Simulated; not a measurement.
Results of a calculation; reference values are marked as such.
Er, configuration [Xe] 4f12 6s2. Code: a radial shooting solver on a logarithmic mesh with Libxc functionals. Model: scalar-relativistic Kohn-Sham, SCAN, spin-unpolarised, spherical densities, finite nucleus; meta-GGA in the generalised Kohn-Sham scheme; Fermi nuclear charge, rms radius 5.2516 fm.

Unscreened Slater integrals over Kohn-Sham orbitals (hartree).

integral       value
F0(4f,4f)     1.1505
F2(4f,4f)    0.52955
F4(4f,4f)    0.32917
F6(4f,4f)    0.23599
F0(4f,6s)    0.29672
G3(4f,6s)  0.0097404
F0(4f,5p)    0.72118
F2(4f,5p)    0.24426
G2(4f,5p)    0.13394
G4(4f,5p)    0.10087
F0(4f,5s)    0.82656
G3(4f,5s)    0.15822
F0(6s,6s)    0.22589
F0(6s,5p)    0.28567
G1(6s,5p)   0.019892
F0(6s,5s)    0.28983
G0(6s,5s)  0.0099049
F0(5p,5p)    0.60198
F2(5p,5p)    0.32119
F0(5p,5s)    0.65183
G1(5p,5s)    0.42966
F0(5s,5s)    0.71942

Derived for the open shells (J is the average intra-shell exchange parameter used in DFT+U). 4f: F4/F2 = 0.622, F6/F2 = 0.446, J = (286 F2 + 195 F4 + 250 F6)/6435 = 0.04268 hartree.

The calculation behind this took 0.78 s (wall time) on one thread (processor not recorded).
